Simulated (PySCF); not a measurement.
## Predicted spectroscopic data

[PySCF: GFN2-xTB geometry; shieldings: GIAO PBE0/pcSseg-1; no solvent model; rapidly exchanging positions averaged; relativity neglected; one computed conformer]

Referencing at the same level of theory: ¹H (31.72 ppm), ¹³C (186.93 ppm) vs TMS. Splittings of carbon signals by F and P are missing where no couplings were computed. Where no couplings were computed, multiplicities follow the n + 1 count of equivalent neighbours, and m marks all less simple cases (inequivalent or close neighbours, rings, F or P nearby). Shifts are as computed. Against solution values, carbons near 30 ppm lie about +3 ppm off and those near 130 ppm about +5 ppm; carbons on Cl a further +6 ppm. Of 1309 compounds with measured shifts, 239 miss one by over three times the rms of a fit or turn the order of signals round; such compounds aren't used in these exercises. Carbons bonded to Cl come out too deshielded.

Compound 1 (C4H12NPSi2). ¹H NMR (500 MHz, computed): δ 8.63 (m, 1H), 6.32 (br s, 1H), 5.78 (br s, 1H), 5.71 (m, 2H), 3.84 (t, 3H), 2.11 (q, 2H), 1.21 (m, 2H). ¹³C{¹H} NMR (computed): δ 176.7, 157.6, 134.1, 16.5. Structure: SMILES C(=C)(/C=N/[SiH2]P)C[SiH3].

Compound 2 (C4H9ClSi). ¹H NMR (500 MHz, computed): δ 4.40 (m, 1H), 3.84 (d, 3H), 2.63 (m, 2H), 2.37 (m, 2H), 1.86 (m, 1H). ¹³C{¹H} NMR (computed): δ 55.8, 38.5, 8.0. Structure: SMILES C1[C@H]([SiH3])C[C@H]1Cl.

Cost: of two timed runs behind this (PBE0/pcSseg-1 NMR shielding; inputs of 15 to 20 atoms), the shorter took 47 s of wall time and the longer 83 s, on one thread of Arm Neoverse N1. The hosts were shared with other jobs, which can slow a run.
